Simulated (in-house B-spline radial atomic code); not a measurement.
Radial electron density of Es, [Rn] 5f11 7s2. Computed with a B-spline radial code for spherical atoms: scalar-relativistic (X2C) LDA exchange-only, spin-polarised, spherical fractional occupations, Fermi nucleus of rms radius 5.85048 fm.

One-electron X2C: radii and densities carry no picture-change correction, so inner-shell <1/r> comes out high (for 1s by about 2 % at Z = 33, 5 % at 54, 10 % at 75, 30 % at 118) and <r> low.

Columns: r (bohr), 4πr²n(r) (electrons per bohr), bar.

```
0.000202    10.12 ##
0.000256    13.41 ###
0.000325     17.6 ####
0.000412    22.85 #####
0.000522     29.4 ######
0.000662    37.55 ########
0.000839    47.51 ##########
 0.00106     59.3 #############
 0.00135    73.65 ################
 0.00171    89.61 ####################
 0.00217    107.1 ########################
 0.00275    124.8 ############################
 0.00348    141.1 ###############################
 0.00441    153.7 ##################################
  0.0056    160.1 ###################################
 0.00709    158.4 ###################################
 0.00899    148.9 #################################
  0.0114    135.7 ##############################
  0.0145    127.1 ############################
  0.0183    132.7 #############################
  0.0232    155.6 ##################################
  0.0295    185.6 #########################################
  0.0373    199.4 ############################################
  0.0473    184.4 #########################################
    0.06    159.4 ###################################
  0.0761    162.1 ####################################
  0.0964    188.8 ##########################################
   0.122    185.4 #########################################
   0.155      141 ###############################
   0.197    124.7 ############################
   0.249    143.3 ################################
   0.316    123.3 ###########################
     0.4    72.41 ################
   0.508    51.02 ###########
   0.644    48.53 ###########
   0.816    36.81 ########
    1.03    23.99 #####
    1.31    15.52 ###
    1.66    9.002 ##
    2.11    4.145 #
    2.67    1.777 
    3.39   0.9158 
    4.29   0.5324 
    5.44   0.2502 
     6.9  0.07964 
    8.75   0.0156 
    11.1 0.001713 
    14.1 9.345e-05
```

On this grid the curve has 4 maxima, near 0.0056, 0.0373, 0.0964, 0.249 bohr.

The 5f up radial function P(r) = rR(r), positive near the nucleus:

```csv
r (bohr),P
0.0183,0.001849
0.0295,0.009004
0.0473,0.03797
0.0761,0.1323
0.122,0.3362
0.197,0.5256
0.316,0.2647
0.508,-0.5241
0.816,-1.003
1.31,-0.7616
2.11,-0.3462
3.39,-0.1094
5.44,-0.02353
8.75,-0.002653
```

Run time: the run behind this took 0.31 s (wall time) on one thread (processor not recorded).
